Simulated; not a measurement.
Q: At XIII, configuration [Xe] 4f14 5d5. Calculated with a radial shooting solver on a logarithmic mesh with Libxc functionals: Dirac Kohn-Sham, exchange-only PBE, spin-unpolarised, spherical densities, finite nucleus; open shells fill j = l - 1/2 first; Fermi nuclear charge, rms radius 5.5391 fm. Some entries of the table are withheld. Estimate them.

orbital,occ.,eigenvalue (eV),<r> (bohr),<1/r> (bohr^-1)
1s1/2,2,-95884.33,0.01529,107.1
2s1/2,2,-17540.64,0.06359,26.67
2p1/2,2,-16885.70,0.05196,26.64
2p3/2,4,-14285.72,0.06125,20.80
3s1/2,2,(1),0.1653,9.768
3p1/2,2,-4137.241,0.1559,9.683
3p3/2,4,-3550.899,0.1728,8.151
3d3/2,4,-3061.567,0.1497,8.053
3d5/2,6,-2938.196,0.1548,7.721
4s1/2,2,(2),0.3628,4.167
4p1/2,2,-1069.681,0.3628,4.060
4p3/2,4,-922.8749,0.3977,3.531
4d3/2,4,-708.8897,0.3990,(3)
4d5/2,6,-681.4424,0.4099,(4)
4f5/2,6,-402.3530,0.4116,2.922
4f7/2,8,-395.7713,0.4172,2.878
5s1/2,2,-382.8295,0.7711,1.817
5p1/2,2,-334.2851,0.8070,1.714
5p3/2,4,-301.4577,0.8775,1.535
5d3/2,4,-228.5020,0.9819,1.343
5d5/2,1,-223.3314,1.004,1.307

A: 
(1) 3s1/2 eigenvalue (eV): -4435.893
(2) 4s1/2 eigenvalue (eV): -1201.176
(3) 4d3/2 <1/r> (bohr^-1): 3.342
(4) 4d5/2 <1/r> (bohr^-1): 3.226

The run behind this took 0.16 s of wall time on one thread (processor not recorded).
